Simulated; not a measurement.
The numbers below are computed, except where a source is named.
Problem. Species: neutral roentgenium. Configuration: [Rn] 5f14 6d10 7s1 (a chosen configuration; the ground configuration is not known). Code: a radial shooting solver on a logarithmic mesh with Libxc functionals. Model: scalar-relativistic Kohn-Sham, exchange-only LDA, spin-polarised, spherical densities, point nucleus; open shells are filled with parallel spins first (spin-orbit coupling, left out, can overturn this in heavy ions). Some entries of the table are withheld. Estimate them.

orbital,occ.,eigenvalue (eV),r(max) (bohr)
1s up,1,-188805.9,0.005332
1s down,1,-188805.9,0.005332
2s up,1,-38270.06,0.03468
2s down,1,-38270.05,0.03468
2p up,3,-28716.78,0.03226
2p down,3,-28716.78,0.03226
3s up,1,-10215.16,0.1005
3s down,1,-10215.15,0.1005
3p up,3,-7669.429,0.1093
3p down,3,-7669.422,0.1093
3d up,5,-6139.316,0.09051
3d down,5,-6139.311,0.09051
4s up,1,-2893.687,0.2229
4s down,1,-2893.679,0.2229
4p up,3,-2072.138,0.2501
4p down,3,-2072.128,0.2501
4d up,5,-1490.231,0.2528
4d down,5,-1490.221,0.2528
4f up,7,-945.2591,0.2130
4f down,7,-945.2496,0.2130
5s up,1,-737.9899,0.4447
5s down,1,-737.9774,0.4447
5p up,3,-465.3398,0.5109
5p down,3,-465.3226,0.5109
5d up,5,-254.5019,0.5627
5d down,5,-254.4787,0.5627
6s up,1,-126.5162,0.8867
6s down,1,-126.4837,0.8867
5f up,7,-61.6966,(1)
5f down,7,-61.6667,(2)
6p up,3,(3),1.085
6p down,3,(4),1.084
7s up,1,(5),2.153
7s down,0,(6),2.141
6d up,5,-5.5498,1.451
6d down,5,-5.0982,1.443

Solution. 
(1) 5f up r(max) (bohr): 0.6265
(2) 5f down r(max) (bohr): 0.6264
(3) 6p up eigenvalue (eV): -55.0867
(4) 6p down eigenvalue (eV): -54.9848
(5) 7s up eigenvalue (eV): -7.9842
(6) 7s down eigenvalue (eV): -7.2538

Run time: the run behind this took 0.39 s of wall time on one thread (processor not recorded).
